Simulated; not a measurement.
Species: Ge3+. Configuration: [Ar] 3d10 4s1. Calculated with a radial shooting solver on a logarithmic mesh with Libxc functionals: scalar-relativistic Kohn-Sham, r2SCAN, spin-polarised, spherical densities, finite nucleus; open shells are filled with parallel spins first; meta-GGA in the generalised Kohn-Sham scheme; Fermi nuclear charge, rms radius 4.0742 fm.

Local quantities along the radius. ELF = 1/(1 + alpha^2) is the electron localisation function; alpha = (tau - tau_W)/tau_unif compares the Pauli kinetic energy density with that of the uniform gas (summed over spins); 4 pi r^2 rho is in e/bohr. tau is taken from the large components.

| r (bohr) | ELF | alpha | 4 pi r^2 rho |
|---|---|---|---|
| 0.003946 | 1.000 | 0.02037 | 3.887 |
| 0.004485 | 1.000 | 0.02121 | 4.817 |
| 0.005097 | 1.000 | 0.02225 | 5.941 |
| 0.005839 | 0.999 | 0.02363 | 7.381 |
| 0.006637 | 0.999 | 0.02526 | 8.996 |
| 0.007543 | 0.999 | 0.02729 | 10.89 |
| 0.008642 | 0.999 | 0.03002 | 13.23 |
| 0.009822 | 0.999 | 0.03329 | 15.73 |
| 0.01116 | 0.999 | 0.03747 | 18.53 |
| 0.01279 | 0.998 | 0.04329 | 21.76 |
| 0.01454 | 0.997 | 0.05056 | 24.99 |
| 0.01665 | 0.996 | 0.06105 | 28.47 |
| 0.01893 | 0.994 | 0.07472 | 31.64 |
| 0.02151 | 0.991 | 0.09389 | 34.51 |
| 0.02465 | 0.985 | 0.1235 | 37.01 |
| 0.02801 | 0.974 | 0.1650 | 38.61 |
| 0.03184 | 0.951 | 0.2273 | 39.32 |
| 0.03648 | 0.902 | 0.3297 | 39.03 |
| 0.04146 | 0.814 | 0.4780 | 37.85 |
| 0.04712 | 0.674 | 0.6960 | 36.04 |
| 0.05398 | 0.495 | 1.009 | 33.91 |
| 0.06135 | 0.361 | 1.330 | 32.31 |
| 0.07029 | 0.293 | 1.552 | 31.69 |
| 0.07989 | 0.302 | 1.520 | 32.56 |
| 0.0908 | 0.380 | 1.278 | 34.92 |
| 0.104 | 0.519 | 0.9617 | 38.63 |
| 0.1182 | 0.655 | 0.7261 | 42.34 |
| 0.1344 | 0.749 | 0.5783 | 45.08 |
| 0.154 | 0.796 | 0.5067 | 45.72 |
| 0.175 | 0.791 | 0.5145 | 43.57 |
| 0.2005 | 0.719 | 0.6259 | 38.64 |
| 0.2278 | 0.560 | 0.8861 | 32.69 |
| 0.259 | 0.357 | 1.342 | 27.15 |
| 0.2967 | 0.234 | 1.807 | 23.44 |
| 0.3372 | 0.249 | 1.738 | 22.78 |
| 0.3832 | 0.383 | 1.269 | 24.44 |
| 0.4391 | 0.582 | 0.8478 | 27.15 |
| 0.499 | 0.710 | 0.6396 | 28.77 |
| 0.5672 | 0.766 | 0.5532 | 28.29 |
| 0.6498 | 0.772 | 0.5439 | 25.24 |
| 0.7385 | 0.737 | 0.5975 | 20.69 |
| 0.8461 | 0.653 | 0.7296 | 15.27 |
| 0.9616 | 0.525 | 0.9513 | 10.62 |
| 1.093 | 0.372 | 1.299 | 6.965 |
| 1.252 | 0.241 | 1.776 | 4.288 |
| 1.423 | 0.181 | 2.128 | 2.711 |
| 1.617 | 0.184 | 2.103 | 1.750 |
| 1.853 | 0.261 | 1.685 | 1.117 |
| 2.106 | 0.391 | 1.248 | 0.7145 |
| 2.394 | 0.526 | 0.9492 | 0.4247 |
| 2.743 | 0.627 | 0.7713 | 0.2145 |
| 3.117 | 0.669 | 0.7039 | 0.09611 |
| 3.571 | 0.656 | 0.7239 | 0.03337 |
| 4.059 | 0.582 | 0.8479 | 0.009874 |
| 4.613 | 0.419 | 1.179 | 0.002289 |
| 5.285 | 0.173 | 2.183 | 0.0003585 |

On this mesh the ELF has minima near r = 0.070, 0.30, 1.4 bohr, which separate the shells, and maxima near 0.15 (0.80), 0.65 (0.77), 3.1 (0.67).

Cost: the calculation behind this took 0.22 s of wall time on one thread (processor not recorded).
